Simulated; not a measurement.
Values are calculated unless marked as measured or tabulated.
The samarium ion Sm18+, 44 electrons, occupied as [Kr] 4d8 (the NIST ground configuration).

Code: a radial shooting solver on a logarithmic mesh with Libxc functionals. Model: Dirac Kohn-Sham, OLYP, spin-unpolarised, spherical densities, point nucleus; open shells fill j = l - 1/2 first.

Energy parts (eV):
total: -280873.83
kinetic: 304861.75
electron-nucleus: -668383.55
Hartree: 88740.69
exchange-correlation: -6092.71

Orbitals (lengths in bohr, moments of r in powers of bohr):
[
 {"orbital": "1s1/2", "occ.": "2", "eigenvalue (eV)": "-47075.01", "<r^2>": "0.0007049"},
 {"orbital": "2s1/2", "occ.": "2", "eigenvalue (eV)": "-8066.907", "<r^2>": "0.01105"},
 {"orbital": "2p1/2", "occ.": "2", "eigenvalue (eV)": "-7669.526", "<r^2>": "0.008049"},
 {"orbital": "2p3/2", "occ.": "4", "eigenvalue (eV)": "-7066.855", "<r^2>": "0.009290"},
 {"orbital": "3s1/2", "occ.": "2", "eigenvalue (eV)": "-2113.380", "<r^2>": "0.07378"},
 {"orbital": "3p1/2", "occ.": "2", "eigenvalue (eV)": "-1942.918", "<r^2>": "0.06892"},
 {"orbital": "3p3/2", "occ.": "4", "eigenvalue (eV)": "-1820.134", "<r^2>": "0.07600"},
 {"orbital": "3d3/2", "occ.": "4", "eigenvalue (eV)": "-1525.571", "<r^2>": "0.06097"},
 {"orbital": "3d5/2", "occ.": "6", "eigenvalue (eV)": "-1498.851", "<r^2>": "0.06295"},
 {"orbital": "4s1/2", "occ.": "2", "eigenvalue (eV)": "-744.4285", "<r^2>": "0.3481"},
 {"orbital": "4p1/2", "occ.": "2", "eigenvalue (eV)": "-677.2197", "<r^2>": "0.3598"},
 {"orbital": "4p3/2", "occ.": "4", "eigenvalue (eV)": "-646.8157", "<r^2>": "0.3894"},
 {"orbital": "4d3/2", "occ.": "4", "eigenvalue (eV)": "-534.9830", "<r^2>": "0.4133"},
 {"orbital": "4d5/2", "occ.": "4", "eigenvalue (eV)": "-528.9962", "<r^2>": "0.4227"},
 {"orbital": "4f5/2", "occ.": "0", "eigenvalue (eV)": "-395.1558", "<r^2>": "0.4419"},
 {"orbital": "4f7/2", "occ.": "0", "eigenvalue (eV)": "-393.9834", "<r^2>": "0.4457"},
 {"orbital": "5s1/2", "occ.": "0", "eigenvalue (eV)": "-362.8114", "<r^2>": "1.285"},
 {"orbital": "5p1/2", "occ.": "0", "eigenvalue (eV)": "-336.1585", "<r^2>": "1.381"},
 {"orbital": "5p3/2", "occ.": "0", "eigenvalue (eV)": "-326.7067", "<r^2>": "1.466"},
 {"orbital": "5d3/2", "occ.": "0", "eigenvalue (eV)": "-283.0852", "<r^2>": "1.675"},
 {"orbital": "5d5/2", "occ.": "0", "eigenvalue (eV)": "-281.2123", "<r^2>": "1.699"}
]

The highest occupied level is 4d5/2 at -529.00 eV. Summed over all electrons, <r^2> = 7.605 bohr^2, which gives a Langevin (diamagnetic) susceptibility term of -6.02 x 10^-6 cm^3/mol.

The run behind this took 0.12 s of wall time on one thread (processor not recorded).
